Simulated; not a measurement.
Species: Db2+. Configuration: [Rn] 5f14 6d2 7s1 (the NIST ground configuration). Calculated with a radial shooting solver on a logarithmic mesh with Libxc functionals: scalar-relativistic Kohn-Sham, PBE, spin-unpolarised, spherical densities, finite nucleus; Fermi nuclear charge, rms radius 5.96 fm (estimated from 0.836 A^(1/3) + 0.57 fm).

Local quantities along the radius. ELF = 1/(1 + alpha^2) is the electron localisation function; alpha = (tau - tau_W)/tau_unif compares the Pauli kinetic energy density with that of the uniform gas; s = |grad rho|/(2 (3 pi^2)^(1/3) rho^(4/3)) is the reduced gradient; 4 pi r^2 rho is in e/bohr; r v_xc is r times the local exchange-correlation potential (hartree bohr). tau is taken from the large components.

r (bohr),ELF,alpha,s,4 pi r^2 rho,r v_xc
0.001219,1.000,0.02191,0.8820,56.75,-0.2172
0.001419,0.999,0.02485,0.8348,66.20,-0.2336
0.001665,0.999,0.02877,0.7937,77.22,-0.2528
0.001939,0.999,0.03358,0.7623,88.59,-0.2729
0.002275,0.998,0.04022,0.7370,101.3,-0.2956
0.002648,0.998,0.04869,0.7201,113.6,-0.3187
0.003108,0.996,0.06095,0.7097,126.4,-0.3440
0.003618,0.994,0.07734,0.7068,137.7,-0.3687
0.004212,0.990,0.1008,0.7105,147.5,-0.3933
0.004943,0.981,0.1376,0.7211,155.1,-0.4184
0.005754,0.965,0.1907,0.7365,159.2,-0.4407
0.006753,0.928,0.2776,0.7558,159.6,-0.4616
0.007861,0.858,0.4061,0.7716,156.4,-0.4785
0.009226,0.728,0.6111,0.7751,150.2,-0.4931
0.01074,0.563,0.8803,0.7497,143.2,-0.5044
0.0126,0.412,1.194,0.6749,137.7,-0.5150
0.01467,0.340,1.392,0.5568,137.2,-0.5290
0.01722,0.353,1.353,0.4175,144.3,-0.5627
0.02004,0.444,1.119,0.3208,158.8,-0.6221
0.02352,0.585,0.8427,0.2837,180.0,-0.7021
0.02738,0.697,0.6600,0.3015,200.2,-0.7766
0.03188,0.749,0.5795,0.3513,213.3,-0.8372
0.03741,0.729,0.6092,0.4176,213.5,-0.8780
0.04355,0.628,0.7702,0.4690,200.5,-0.8923
0.05111,0.457,1.090,0.4651,181.4,-0.8889
0.0595,0.353,1.353,0.3698,170.6,-0.8938
0.06982,0.394,1.241,0.2376,176.8,-0.9631
0.08129,0.544,0.9149,0.1954,195.7,-1.088
0.09539,0.677,0.6912,0.2494,211.7,-1.201
0.111,0.687,0.6749,0.3439,205.5,-1.248
0.1303,0.549,0.9062,0.4251,176.4,-1.225
0.1517,0.364,1.321,0.3859,148.0,-1.173
0.1766,0.351,1.361,0.2259,140.6,-1.210
0.2073,0.539,0.9243,0.1599,154.1,-1.381
0.2413,0.688,0.6728,0.2395,161.6,-1.509
0.2831,0.690,0.6705,0.3846,141.6,-1.518
0.3296,0.530,0.9423,0.5148,103.8,-1.407
0.3868,0.311,1.487,0.4855,71.27,-1.256
0.4503,0.341,1.391,0.2791,60.75,-1.269
0.5285,0.562,0.8827,0.2222,61.68,-1.421
0.6152,0.644,0.7439,0.3050,59.35,-1.494
0.722,0.588,0.8363,0.4063,49.34,-1.473
0.8405,0.502,0.9963,0.4678,37.60,-1.405
0.9863,0.464,1.075,0.4980,27.44,-1.340
1.148,0.486,1.027,0.5406,20.19,-1.291
1.337,0.508,0.9849,0.6328,14.27,-1.225
1.569,0.466,1.070,0.7821,9.149,-1.120
1.826,0.360,1.334,0.9458,5.561,-0.9978
2.143,0.245,1.755,1.099,3.166,-0.8779
2.495,0.192,2.055,1.232,1.860,-0.7892
2.928,0.181,2.124,1.479,1.054,-0.7047
3.408,0.169,2.216,1.964,0.5668,-0.6039
4,0.117,2.742,2.935,0.2497,-0.5122
4.656,0.053,4.237,4.705,0.09174,-0.4535
5.464,0.013,8.810,8.572,0.02372,-0.3542
6.361,0.002,23.27,16.86,0.004668,-0.2309
7.465,0.000,88.28,38.97,0.0005589,-0.1224

On this mesh the ELF has minima near r = 0.015, 0.059, 0.18, 0.39 bohr, which separate the shells, and maxima near 0.032 (0.75), 0.11 (0.69), 0.28 (0.69), 0.62 (0.64), 1.3 (0.51).

Timing: the calculation behind this took 0.18 s of wall time on one thread of Arm Neoverse V2. The host was shared with other jobs, which can slow a run.
